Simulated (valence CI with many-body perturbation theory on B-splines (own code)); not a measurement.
Level structure of Bk⁴⁶⁺

Computed by configuration interaction combined with many-body perturbation theory (CI+MBPT): five valence electrons over a frozen Dirac-Fock core [Kr] 4d10, a basis of 7 s, 7 p, 7 d, 7 f, 4 g, 2 h functions for each j, with the one-electron correlation potential Σ1 (screened to all orders), the two-electron term Σ2, the three-electron term Σ3, Breit, model QED; selected single and double excitations, second order for the rest (own B-spline code, finite nucleus).

The last digits are not significant, and no measured levels were compared; by estimate large intervals hold to a few tenths of a per cent, small ones and those within an open d or f shell to about a per cent. Among the levels kept, up to 520 cm⁻¹ of a level comes from second order outside the variational space, and about a tenth of that is noise between levels of different J, which matters for small intervals. Only levels of the ground parity were solved; by the run's estimate the other parity begins above the list, which can be wrong where configurations are misplaced.

Levels 1 to 45 of 50, with energies above the lowest level, (4f5/2^5) J=5/2. "Leading %" is the weight of the configuration and term that name the level; weights of strongly mixed levels are sums over their largest components and can fall short. In the jj column 3d3/2^4 stands for four electrons in 3d with j = 3/2. Lifetimes count E1, E2, E3, M1 and M2 decay at the calculated energies, and are blank where another channel may lead or the interval is too uncertain; long ones can be off by a factor of two.

```csv
No.,Configuration,Term,J,E (eV),Leading %,Leading jj,g,Lifetime
1,4f5,4G°,5/2,0.000,36,4f5/2^5 (94 %),0.730,
2,4f5,6H°,7/2,14.681,44,4f5/2^4 4f7/2 (95 %),0.962,14.6 μs
3,4f5,6H°,5/2,16.173,32,4f5/2^4 4f7/2 (92 %),0.910,16.7 μs
4,4f5,4F°,3/2,17.047,37,4f5/2^4 4f7/2 (96 %),0.843,27.7 μs
5,4f5,6F°,1/2,18.810,41,4f5/2^4 4f7/2 (91 %),-0.118,6.25 ms
6,4f5,2L°,15/2,20.063,28,4f5/2^4 4f7/2 (97 %),0.992,
7,4f5,6H°,9/2,20.296,29,4f5/2^4 4f7/2 (85 %),1.007,345 μs
8,4f5,4I°,11/2,21.947,22,4f5/2^4 4f7/2 (90 %),1.007,19.1 ms
9,4f5,4L°,13/2,22.628,20,4f5/2^4 4f7/2 (90 %),0.999,10.7 ms
10,4f5,6F°,7/2,23.585,23,4f5/2^4 4f7/2 (77 %),1.097,98.0 μs
11,4f5,4G°,9/2,26.326,17,4f5/2^4 4f7/2 (79 %),1.105,286 μs
12,4f5,4P°,5/2,28.525,20,4f5/2^4 4f7/2 (79 %),1.289,54.1 μs
13,4f5,4G°,11/2,29.541,26,4f5/2^4 4f7/2 (77 %),1.135,568 μs
14,4f5,4P°,3/2,31.197,28,4f5/2^4 4f7/2 (89 %),1.551,313 μs
15,4f5,6H°,9/2,33.585,29,4f5/2^3 4f7/2^2 (87 %),1.011,7.37 μs
16,4f5,6F°,5/2,34.209,31,4f5/2^3 4f7/2^2 (92 %),0.905,6.35 μs
17,4f5,4M°,15/2,35.217,34,4f5/2^3 4f7/2^2 (96 %),1.063,16.5 μs
18,4f5,4F°,3/2,35.509,49,4f5/2^3 4f7/2^2 (95 %),0.744,9.84 μs
19,4f5,6H°,11/2,35.572,40,4f5/2^3 4f7/2^2 (83 %),1.034,14.5 μs
20,4f5,6H°,13/2,36.298,34,4f5/2^3 4f7/2^2 (88 %),1.049,18.4 μs
21,4f5,2P°,1/2,36.323,54,4f5/2^3 4f7/2^2 (90 %),0.230,9.74 μs
22,4f5,2G°,7/2,36.412,25,4f5/2^3 4f7/2^2 (80 %),1.017,9.32 μs
23,4f5,4M°,17/2,37.287,53,4f5/2^3 4f7/2^2 (99 %),1.016,21.0 μs
24,4f5,4G°,7/2,38.729,37,4f5/2^3 4f7/2^2 (88 %),1.008,16.7 μs
25,4f5,2D°,5/2,39.282,20,4f5/2^3 4f7/2^2 (77 %),1.120,11.1 μs
26,4f5,6F°,9/2,39.630,30,4f5/2^3 4f7/2^2 (77 %),1.072,18.0 μs
27,4f5,4L°,15/2,40.278,49,4f5/2^3 4f7/2^2 (95 %),1.001,31.6 μs
28,4f5,4H°,9/2,40.531,32,4f5/2^3 4f7/2^2 (91 %),1.033,27.1 μs
29,4f5,4D°,7/2,40.541,29,4f5/2^4 4f7/2 (62 %),1.312,84.8 μs
30,4f5,2N°,19/2,40.632,35,4f5/2^3 4f7/2^2 (94 %),1.030,3.32 ms
31,4f5,2N°,21/2,40.953,46,4f5/2^3 4f7/2^2 (98 %),1.034,6.31 s
32,4f5,4P°,3/2,41.008,36,4f5/2^3 4f7/2^2 (89 %),1.522,21.6 μs
33,4f5,4H°,11/2,41.407,24,4f5/2^3 4f7/2^2 (92 %),1.038,40.6 μs
34,4f5,2M°,17/2,41.530,50,4f5/2^3 4f7/2^2 (98 %),1.000,14.7 ms
35,4f5,4K°,13/2,41.700,43,4f5/2^3 4f7/2^2 (94 %),0.994,31.8 μs
36,4f5,2K°,13/2,42.151,32,4f5/2^3 4f7/2^2 (96 %),1.026,33.7 μs
37,4f5,4G°,5/2,43.235,39,4f5/2^3 4f7/2^2 (89 %),0.845,28.1 μs
38,4f5,6F°,11/2,43.258,27,4f5/2^3 4f7/2^2 (69 %),1.092,19.0 μs
39,4f5,4F°,9/2,43.267,24,4f5/2^3 4f7/2^2 (92 %),1.061,15.9 μs
40,4f5,2K°,15/2,44.981,39,4f5/2^3 4f7/2^2 (93 %),1.072,56.9 μs
41,4f5,4D°,7/2,45.327,24,4f5/2^3 4f7/2^2 (80 %),1.118,19.5 μs
42,4f5,4G°,5/2,45.369,38,4f5/2^3 4f7/2^2 (91 %),1.118,10.7 μs
43,4f5,2H°,11/2,46.198,40,4f5/2^3 4f7/2^2 (91 %),1.003,23.1 μs
44,4f5,2D°,3/2,46.693,27,4f5/2^3 4f7/2^2 (94 %),1.272,23.3 μs
45,4f5,4H°,7/2,46.753,28,4f5/2^3 4f7/2^2 (89 %),0.936,48.3 μs
```

Where two levels of one J and parity lie close, their mixing, g and order are uncertain.

The ionisation energy to 4f4 5I_4 of the next ion comes out as 2357.2 eV (NIST: 2320 ± 120 eV (theoretical)). All 50 levels together are meant to be complete up to 49.635 eV.

Timing: the calculation behind this took 9.3 min on one thread of Arm Neoverse V1. The host was shared with other jobs.
